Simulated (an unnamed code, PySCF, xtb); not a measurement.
Reaction R1 + R2 → P1, each structure at its B3LYP-D3(BJ)/def2-TZVP stationary point, reached from a drawn start (curvature not checked).
P1, C2H4O (SMILES C#C.O) (charge 0, multiplicity 1):
```xyz
7

O      0.607     0.047    -1.973
H      0.306     0.821    -2.461
H      0.322    -0.713    -2.491
H      0.172     0.000     0.135
C     -0.134    -0.025     1.160
C     -0.483    -0.053     2.306
H     -0.789    -0.078     3.323
```
R1: C2H2 (SMILES C#C), charge 0, multiplicity 1.
R2: H2O (SMILES O), charge 0, multiplicity 1.

P less R. No zero-point or thermal terms. One arrangement of each flexible species, with no search for the lowest. No counterpoise correction.

Correlated levels freeze the cores. CBS: X⁻³ extrapolation of the correlation energy, Hartree–Fock from the larger set.

Programs: unnamed code (Gaussian orbitals); PySCF for the D3/D4 terms; xtb for the GFN methods. Each number belongs to the level named beside it.

The comparison value is -12.0 kJ/mol (MP2/CBS(aug-cc-pVTZ, aug-cc-pVQZ) + ΔCCSD(T)/aug-cc-pVTZ). It is a level with limits of its own, not the exact answer.

### Question
Order these levels by how close they come to the comparison value for the reaction energy, closest first: wB97M-V/def2-TZVPPD, CCSD(T)/aug-cc-pVDZ, HF/aug-cc-pVTZ, GFN2-xTB, BLYP-D4/def2-TZVPPD. Give each level's value less the comparison value.

### Answer
wB97M-V/def2-TZVPPD (0.4 kJ/mol), BLYP-D4/def2-TZVPPD (1.2 kJ/mol), CCSD(T)/aug-cc-pVDZ (-3.3 kJ/mol), HF/aug-cc-pVTZ (4.1 kJ/mol), GFN2-xTB (5.0 kJ/mol)

The unnamed code is an electronic-structure program.
